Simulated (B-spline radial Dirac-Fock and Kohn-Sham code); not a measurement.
Bk³⁺ 4f7/2: cross section and angular parameters

System: the Bk³⁺ ion, [Rn] 5f8; threshold 537.4 eV (orbital energy of the model). Level of theory: Dirac-Hartree-Slater photoionisation with a Latter tail; cross sections with all multipoles, angular parameters from the dipole term and its interference with E2; a radial finite-basis atomic code.

```
hν (eV)  σ (kb)      β       γ      δ
    623    1730  0.796   0.006  0.000
    888    1610  0.454  -0.051  0.002
   1130     989  0.670  -0.062  0.018
 1253.6     775  0.753  -0.054  0.027
   1450     539  0.851  -0.029  0.039
   1620     401  0.912   0.003  0.049
   1980     228  0.993   0.087  0.068
   2420     125  1.041   0.206  0.088
   2620       ?      ?       ?      ?
   2800    79.0  1.059   0.311  0.104
   4390    17.6  1.040   0.714  0.165
   4600    14.9  1.033   0.761  0.172
   5350    8.68  1.005   0.916  0.200
   6000    5.71  0.980   1.037  0.223
 9251.7    1.09  0.861   1.494  0.338
  12000   0.385  0.780   1.753  0.430
```

Question: Give the values at 2620 eV.

Answer: σ = 97.5 kb, β = 1.052, γ = 0.261, δ = 0.096.

Values without a named source are computed, but for edge energies of neutral atoms, which are taken from tables.
